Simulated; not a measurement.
Cost and result up the ladder for cis-NiH2(NCMe)2 (C4H8N2Ni) (15 atoms). The state is a singlet with charge 0. Geometry: PBE0-D4/def2-SVP.

Cartesian coordinates in Å:
```
C -1.282 1.958 -0.212
C -1.879 2.933 -1.102
C 1.293 -1.962 0.027
C 1.998 -2.968 -0.741
N -0.817 1.195 0.525
N 0.739 -1.173 0.669
Ni -0.114 0.034 1.766
H 0.267 -0.639 2.998
H -0.646 0.751 2.913
H -2.375 3.726 -0.522
H -2.627 2.453 -1.750
H -1.110 3.394 -1.740
H 2.506 -3.675 -0.067
H 2.752 -2.498 -1.390
H 1.294 -3.530 -1.373
```

The program on 4 threads of Arm Neoverse V1 on a shared host. Times are rough, and most runs start from the orbitals of an earlier one. No level here is sound enough to serve as a yardstick. Binding counts from free atoms at the same level (C triplet, N quartet, Ni triplet, H doublet; other spins of the atoms weren't run), without zero-point energy or a counterpoise term.

No other spin state of charge 0 was run.

Run but left out: HF/def2-TZVP, MP2/def2-TZVP, CCSD(T)/def2-SVP (restricted singlet, unstable towards broken spin symmetry); HF/STO-3G (restricted singlet, unstable in another Hartree–Fock run and untested here).

```
                         level  functions  wall time
               PBE-D4/def2-SVP        155      2.1 s
              PBE0-D4/def2-SVP        155        3 s
             BLYP-D4/def2-TZVP        279      4.4 s
PBE-D4/def2-TZVP (with forces)        279      4.8 s
           r2SCAN-D4/def2-TZVP        279        8 s
        CAM-B3LYP-D4/def2-TZVP        279        8 s
             PBE0-D4/def2-TZVP        279      8.5 s
```

Estimate what each level gives for the binding energy per atom (eV).


```csv
level,binding energy per atom (eV),remarks
PBE-D4/def2-SVP,4.31,restricted SCF unstable in HF
PBE0-D4/def2-SVP,4.09,restricted SCF unstable in HF
BLYP-D4/def2-TZVP,4.14,restricted SCF unstable in HF
PBE-D4/def2-TZVP (with forces),4.24,restricted SCF unstable in HF
r2SCAN-D4/def2-TZVP,4.09,restricted SCF unstable in HF
CAM-B3LYP-D4/def2-TZVP,4.05,restricted SCF unstable in HF
PBE0-D4/def2-TZVP,4.04,restricted SCF unstable in HF
```
